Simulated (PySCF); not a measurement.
PySCF was given this input:
```python
from pyscf import gto, scf, cc

mol = gto.M(
    atom='''
C    -0.705843    1.703405   -0.825085
Si   -0.094637    0.040947   -0.306974
C     1.450405   -0.489137   -1.301315
C    -1.434499   -1.306581   -0.520969
Cl    0.416939    0.121779    1.668974
H    -0.760814    2.540218   -0.151715
H    -1.035151    1.908234   -1.827952
H     2.270775    0.206497   -1.153736
H     1.792634   -1.474242   -0.997308
H     1.232355   -0.525176   -2.363606
H    -1.059092   -2.282285   -0.225936
H    -2.309142   -1.091233    0.085098
H    -1.754990   -1.371647   -1.555551
''',
    basis='sto-3g',
    charge=0,
    spin=1,
    verbose=4,
)

mf = scf.UHF(mol)
mf.kernel()

mycc = cc.CCSD(mf)
mycc.kernel()
et = mycc.ccsd_t()
print('E(CCSD(T)) = %.10f' % (mycc.e_tot + et))
```

Task: Estimate the number of basis functions that CCSD(T)/STO-3G (PySCF) returns for this input.

Result: 41

Task: What SCF-reference Mulliken (on the basis functions themselves) charges in atom order does CCSD(T)/STO-3G give?

Result: C1 -0.30, Si2 0.96, C3 -0.36, C4 -0.36, Cl5 -0.41, H6 0.06, H7 0.05, H8 0.06, H9 0.06, H10 0.06, H11 0.06, H12 0.06, H13 0.06

Task: Predict the nuclear repulsion energy from CCSD(T)/STO-3G.

Result: 287.2327 Eh

The Mulliken charges belong to the state on which the SCF converged, which isn't shown to be the lowest.
